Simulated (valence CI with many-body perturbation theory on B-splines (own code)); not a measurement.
# Forbidden lines of Rg38+

Computed by configuration interaction combined with many-body perturbation theory (CI+MBPT): five valence electrons over a frozen Dirac-Fock core [Xe] 4f14, a basis of 7 s, 7 p, 8 d, 6 f, 4 g, 1 h functions for each j, with the one-electron correlation potential Σ1, the two-electron term Σ2, the three-electron term Σ3, Breit, model QED; selected CI, second order for the rest (own B-spline code, finite nucleus).

The last digits are not significant, and no measured levels were compared; by estimate large intervals hold to a few tenths of a per cent, small ones and those within an open d or f shell to about a per cent. The list stops below the first excitations out of the core. Only levels of the ground parity were solved; by the run's estimate the other parity begins above the list, which can be wrong where configurations are misplaced. The start configuration was taken from a lighter ion of the sequence.

Lines 1 to 50 of 120 in falling wavelength, among levels below 1033700 cm⁻¹, chosen from the decays that carry over 1 % of a level's rate. Wavelengths and rates use the calculated energies. Electric multipoles are in the length gauge, E1 and E2 with the static RPA response of the core. Weak lines are less certain than strong ones. Lines between different terms over intervals too small for the method are left out, as are lines whose strength nearly cancels. The highest levels of a list are the least certain. Branching is blank where the lifetime is uncertain.

Levels are named by their leading jj configuration (3d3/2^4 stands for four electrons in 3d with j = 3/2), which in mixed levels can hold well under half, so a name can repeat and another be missing. Letters in brackets count levels of one name in rising energy.

| λ vac (nm) | Upper | Lower | Type | A (s⁻¹) | Branch % |
| --- | --- | --- | --- | --- | --- |
| 1335 | (5d3/2^3 5d5/2^2) J=11/2 | (5d3/2^3 5d5/2^2) J=7/2 [a] | E2 | 4.86e-07 |  |
| 870.1 | (5d3/2^3 5d5/2^2) J=9/2 | (5d3/2^3 5d5/2^2) J=11/2 | M1 | 1.05e+01 | 1.2 |
| 526.8 | (5d3/2^3 5d5/2^2) J=9/2 | (5d3/2^3 5d5/2^2) J=7/2 [a] | M1 | 5.59e+01 | 6.3 |
| 291.6 | (5d3/2^3 5d5/2^2) J=1/2 | (5d3/2^3 5d5/2^2) J=3/2 [a] | M1 | 6.96e+02 | 23.3 |
| 261.6 | (5d3/2^3 5d5/2^2) J=7/2 [b] | (5d3/2^3 5d5/2^2) J=7/2 [a] | M1 | 9.05e+01 | 1.0 |
| 174.8 | (5d3/2^3 5d5/2^2) J=5/2 [b] | (5d3/2^3 5d5/2^2) J=5/2 [a] | M1 | 1.05e+03 | 9.6 |
| 124.6 | (5d3/2^3 5d5/2^2) J=3/2 [b] | (5d3/2^3 5d5/2^2) J=3/2 [a] | M1 | 7.77e+02 | 2.0 |
| 88.02 | (5d3/2^3 5d5/2^2) J=3/2 [b] | (5d3/2^3 5d5/2^2) J=5/2 [a] | M1 | 5.55e+02 | 1.4 |
| 51.79 | (5d3/2 5d5/2^4) J=3/2 [a] | (5d3/2^2 5d5/2^3) J=5/2 [d] | M1 | 1.36e+04 | 1.0 |
| 45.92 | (5d3/2^2 5d5/2^3) J=1/2 [a] | (5d3/2^3 5d5/2^2) J=3/2 [b] | M1 | 5.40e+04 | 7.0 |
| 44.61 | (5d3/2^2 5d5/2^3) J=3/2 [a] | (5d3/2^3 5d5/2^2) J=3/2 [b] | M1 | 2.75e+04 | 2.7 |
| 44.27 | (5d3/2^2 5d5/2^3) J=5/2 [b] | (5d3/2^3 5d5/2^2) J=3/2 [b] | M1 | 2.74e+04 | 4.8 |
| 41.43 | (5d3/2 5d5/2^4) J=11/2 | (5d3/2^2 5d5/2^3) J=9/2 [c] | M1 | 1.05e+04 | 1.3 |
| 40.01 | (5d3/2^2 5d5/2^3) J=5/2 [c] | (5d3/2^3 5d5/2^2) J=3/2 [b] | M1 | 1.49e+05 | 21.6 |
| 39.17 | (5d3/2^2 5d5/2^3) J=9/2 [a] | (5d3/2^3 5d5/2^2) J=7/2 [b] | M1 | 5.78e+04 | 13.9 |
| 38.81 | (5d3/2^2 5d5/2^3) J=7/2 [a] | (5d3/2^3 5d5/2^2) J=5/2 [b] | M1 | 1.00e+05 | 16.1 |
| 38.78 | (5d3/2^2 5d5/2^3) J=5/2 [a] | (5d3/2^3 5d5/2^2) J=3/2 [a] | M1 | 3.02e+04 | 2.8 |
| 38.18 | (5d3/2^2 5d5/2^3) J=5/2 [a] | (5d3/2^3 5d5/2^2) J=7/2 [a] | M1 | 6.43e+04 | 6.0 |
| 37.97 | (5d3/2 5d5/2^4) J=3/2 [a] | (5d3/2^2 5d5/2^3) J=1/2 [b] | M1 | 3.05e+04 | 2.3 |
| 37.92 | (5d3/2^2 5d5/2^3) J=1/2 [a] | (5d3/2^3 5d5/2^2) J=1/2 | M1 | 1.94e+05 | 25.0 |
| 37.72 | (5d3/2^3 5d5/2^2) J=5/2 [a] | (5d3/2^4 5d5/2) J=5/2 | M1 | 5.59e+05 | 100.0 |
| 37.62 | (5d3/2^2 5d5/2^3) J=1/2 [b] | (5d3/2^3 5d5/2^2) J=3/2 [b] | M1 | 2.11e+04 | 4.4 |
| 37.52 | (5d3/2^2 5d5/2^3) J=7/2 [a] | (5d3/2^3 5d5/2^2) J=9/2 | M1 | 1.38e+05 | 22.2 |
| 37.02 | (5d3/2^2 5d5/2^3) J=3/2 [a] | (5d3/2^3 5d5/2^2) J=1/2 | M1 | 5.30e+04 | 5.3 |
| 36.84 | (5d3/2^2 5d5/2^3) J=11/2 | (5d3/2^3 5d5/2^2) J=9/2 | M1 | 6.09e+04 | 14.6 |
| 36.77 | (5d3/2^2 5d5/2^3) J=5/2 [b] | (5d3/2^3 5d5/2^2) J=7/2 [b] | M1 | 6.28e+04 | 10.9 |
| 36.50 | (5d3/2 5d5/2^4) J=7/2 [a] | (5d3/2^2 5d5/2^3) J=5/2 [c] | M1 | 1.07e+05 | 9.9 |
| 36.43 | (5d3/2^2 5d5/2^3) J=9/2 [a] | (5d3/2^3 5d5/2^2) J=9/2 | M1 | 5.58e+03 | 1.3 |
| 36.37 | (5d3/2 5d5/2^4) J=5/2 [a] | (5d3/2^2 5d5/2^3) J=3/2 [a] | M1 | 1.21e+05 | 7.9 |
| 36.22 | (5d3/2 5d5/2^4) J=9/2 | (5d3/2^2 5d5/2^3) J=7/2 [c] | M1 | 8.06e+04 | 10.5 |
| 35.81 | (5d3/2 5d5/2^4) J=3/2 [a] | (5d3/2^2 5d5/2^3) J=5/2 [c] | M1 | 1.12e+05 | 8.4 |
| 35.64 | (5d3/2^2 5d5/2^3) J=3/2 [a] | (5d3/2^3 5d5/2^2) J=5/2 [b] | M1 | 1.72e+05 | 17.2 |
| 35.55 | (5d3/2 5d5/2^4) J=7/2 [a] | (5d3/2^2 5d5/2^3) J=9/2 [b] | M1 | 9.28e+04 | 8.7 |
| 35.42 | (5d3/2^2 5d5/2^3) J=5/2 [b] | (5d3/2^3 5d5/2^2) J=5/2 [b] | M1 | 2.02e+05 | 35.2 |
| 35.35 | (5d3/2^2 5d5/2^3) J=11/2 | (5d3/2^3 5d5/2^2) J=11/2 | M1 | 3.55e+05 | 85.2 |
| 35.02 | (5d3/2^2 5d5/2^3) J=7/2 [a] | (5d3/2^3 5d5/2^2) J=7/2 [a] | M1 | 2.24e+05 | 36.1 |
| 34.96 | (5d3/2^2 5d5/2^3) J=9/2 [a] | (5d3/2^3 5d5/2^2) J=11/2 | M1 | 1.37e+05 | 32.8 |
| 34.88 | (5d3/2 5d5/2^4) J=5/2 [b] | (5d3/2^2 5d5/2^3) J=7/2 [c] | M1 | 5.71e+04 | 6.9 |
| 34.64 | (5d3/2^2 5d5/2^3) J=9/2 [b] | (5d3/2^3 5d5/2^2) J=7/2 [b] | M1 | 5.89e+04 | 9.3 |
| 34.60 | (5d3/2 5d5/2^4) J=11/2 | (5d3/2^2 5d5/2^3) J=9/2 [b] | M1 | 8.07e+04 | 9.8 |
| 34.34 | (5d3/2^2 5d5/2^3) J=5/2 [a] | (5d3/2^3 5d5/2^2) J=5/2 [a] | M1 | 9.65e+05 | 90.7 |
| 34.10 | (5d3/2^2 5d5/2^3) J=7/2 [b] | (5d3/2^3 5d5/2^2) J=7/2 [b] | M1 | 6.89e+04 | 33.7 |
| 34.07 | (5d3/2^2 5d5/2^3) J=9/2 [a] | (5d3/2^3 5d5/2^2) J=7/2 [a] | M1 | 2.14e+05 | 51.4 |
| 33.96 | (5d3/2^3 5d5/2^2) J=7/2 [a] | (5d3/2^4 5d5/2) J=5/2 | M1 | 2.55e+05 | 99.5 |
| 33.78 | (5d3/2^2 5d5/2^3) J=5/2 [c] | (5d3/2^3 5d5/2^2) J=7/2 [b] | M1 | 2.01e+05 | 29.0 |
| 33.76 | (5d3/2^2 5d5/2^3) J=3/2 [b] | (5d3/2^3 5d5/2^2) J=1/2 | M1 | 3.35e+04 | 12.4 |
| 33.57 | (5d3/2 5d5/2^4) J=5/2 [a] | (5d3/2^2 5d5/2^3) J=7/2 [a] | M1 | 2.50e+05 | 16.2 |
| 33.56 | (5d3/2 5d5/2^4) J=7/2 [a] | (5d3/2^2 5d5/2^3) J=5/2 [b] | M1 | 1.70e+05 | 15.9 |
| 33.56 | (5d3/2^2 5d5/2^3) J=1/2 [a] | (5d3/2^3 5d5/2^2) J=3/2 [a] | M1 | 5.28e+05 | 67.9 |
| 33.54 | (5d3/2 5d5/2^4) J=9/2 | (5d3/2^2 5d5/2^3) J=7/2 [b] | M1 | 9.99e+04 | 13.0 |

Cost: the calculation behind this needed 4.5 min of wall time on one thread of Arm Neoverse V2. The host was shared with other jobs, which can slow a run.
